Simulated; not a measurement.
Reactions of ClFGaGeH$_{3}$ (`[F][Ga]([Cl])[GeH3]`).

Program: an electronic-structure code. Geometries: PBE0-D4/def2-TZVP. ΔE: electronic, gas phase. CBS: MP2 limit from def2 TZ/QZ plus the TZ coupled-cluster correction, frozen cores. This one scheme is used for every species. DFT in def2-TZVPP. For Ga, Ge outer-core shells are correlated without core-valence functions, which leaves a few kJ/mol of doubt a bond. Scalar relativity is left out up to krypton. Each species was taken in one conformer, which may not be the lowest. Close contacts that the SMILES don't draw, and that count in the energies: O···B 1.68 Å in `BCO`.

```json
{"reaction": "`[F][Ga]([Cl])[GeH3]` + `C[SiH2]O` → `C[SiH2][O][GeH3]` + `[F][GaH][Cl]`", "HF/CBS(def2) (kcal/mol)": "-3.5", "CCSD/CBS(def2) (kcal/mol)": "2.6", "ωB97M-V (kcal/mol)": "2.5", "CCSD(T)/CBS(def2) (kcal/mol)": "2.9"}
{"reaction": "`[F][Ga]([Cl])[GeH3]` + HCl → `[F][Ga]([Cl])[Cl]` + GeH₄", "HF/CBS(def2) (kcal/mol)": "-18.5", "CCSD/CBS(def2) (kcal/mol)": "-12.1", "ωB97M-V (kcal/mol)": "-12.6", "CCSD(T)/CBS(def2) (kcal/mol)": "-11.8"}
{"reaction": "`[F][Ga]([Cl])[GeH3]` + `N[SiH2]N` → `N[SiH](N)[Ga]([F])[Cl]` + GeH₄", "HF/CBS(def2) (kcal/mol)": "7.0", "CCSD/CBS(def2) (kcal/mol)": "5.1", "ωB97M-V (kcal/mol)": "4.3", "CCSD(T)/CBS(def2) (kcal/mol)": "4.6"}
{"reaction": "`[F][Ga]([Cl])[GeH3]` + SiH₄ → `[F][Ga]([SiH3])[Cl]` + GeH₄", "HF/CBS(def2) (kcal/mol)": "5.0", "CCSD/CBS(def2) (kcal/mol)": "4.7", "ωB97M-V (kcal/mol)": "4.7", "CCSD(T)/CBS(def2) (kcal/mol)": "4.6"}
{"reaction": "`[F][Ga]([Cl])[GeH3]` + `CC(C)(C)O` → `CC(C)(C)[O][Ga]([F])[Cl]` + GeH₄", "HF/CBS(def2) (kcal/mol)": "-1.6", "CCSD/CBS(def2) (kcal/mol)": "-0.1", "ωB97M-V (kcal/mol)": "0.1", "CCSD(T)/CBS(def2) (kcal/mol)": "-0.8"}
{"reaction": "`[F][Ga]([Cl])[GeH3]` + `BCO` → `B[CH](O)[GeH3]` + `[F][GaH][Cl]`", "HF/CBS(def2) (kcal/mol)": "12.5", "CCSD/CBS(def2) (kcal/mol)": "13.0", "ωB97M-V (kcal/mol)": "12.6", "CCSD(T)/CBS(def2) (kcal/mol)": "12.7"}
{"reaction": "`[F][Ga]([Cl])[GeH3]` + `O[SiH](F)S` → `O[SiH](F)[S][GeH3]` + `[F][GaH][Cl]`", "HF/CBS(def2) (kcal/mol)": "-2.3", "CCSD/CBS(def2) (kcal/mol)": "-0.1", "ωB97M-V (kcal/mol)": "-0.9", "CCSD(T)/CBS(def2) (kcal/mol)": "-0.3"}
{"reaction": "`[F][Ga]([Cl])[GeH3]` + `C[B-]1(Cl)OC(C(F)(F)F)=CC(C(F)(F)F)=[O+]1` → `FC(F)(F)C1=CC(C(F)(F)F)=[O+][Ga-]([F])([Cl])[O]1` + `C[B](Cl)[GeH3]`", "HF/CBS(def2) (kcal/mol)": "5.0", "CCSD/CBS(def2) (kcal/mol)": "11.0", "ωB97M-V (kcal/mol)": "14.2", "CCSD(T)/CBS(def2) (kcal/mol)": "11.7"}
{"reaction": "`[F][Ga]([Cl])[GeH3]` + `O[SiH2]S` → `O[SiH](S)[GeH3]` + `[F][GaH][Cl]`", "HF/CBS(def2) (kcal/mol)": "11.6", "CCSD/CBS(def2) (kcal/mol)": "10.4", "ωB97M-V (kcal/mol)": "10.0", "CCSD(T)/CBS(def2) (kcal/mol)": "10.1"}
{"reaction": "`[F][Ga]([Cl])[GeH3]` + `NB(O)Cl` → `NB(Cl)[O][GeH3]` + `[F][GaH][Cl]`", "HF/CBS(def2) (kcal/mol)": "2.2", "CCSD/CBS(def2) (kcal/mol)": "7.5", "ωB97M-V (kcal/mol)": "7.5", "CCSD(T)/CBS(def2) (kcal/mol)": "7.7"}
```

Largest T1 diagnostic: 0.015, for `C[B-]1(Cl)OC(C(F)(F)F)=CC(C(F)(F)F)=[O+]1`.

Wall times of runs on species here (2 to 20 atoms): PBE0-D4/def2-TZVPP single point (24 runs), 0.2 to 18 s each on 2 to 11 threads, plus one NVIDIA H100 GPU for 4 of the runs; B97M-V/def2-TZVPP single point (23 runs), 0.7 to 19 s each on 2 to 11 threads, plus one NVIDIA H100 GPU for 4 of the runs; wB97M-V/def2-TZVPP single point (24 runs), 0.8 to 22 s each on 2 to 11 threads, plus one NVIDIA H100 GPU for 4 of the runs; PBE0-D4/def2-TZVP relaxation (24 runs), 0.65 s to 1.7 min each on 2 to 11 threads, plus one NVIDIA H100 GPU for 4 of the runs; CCSD(T)/def2-TZVPP single point (24 runs), 0.25 s to 17 min each on 2 to 11 threads, plus one NVIDIA H100 GPU for 6 of the runs; PBE0-D4/def2-TZVP vibrational analysis (19 runs), 1.5 s to 2.8 min each on 2 to 4 threads, plus one NVIDIA H100 GPU for one of the runs. They ran on various AMD EPYC, Arm Neoverse and Intel Xeon processors (where recorded). Some hosts and some GPUs were shared, and the program was a development build.
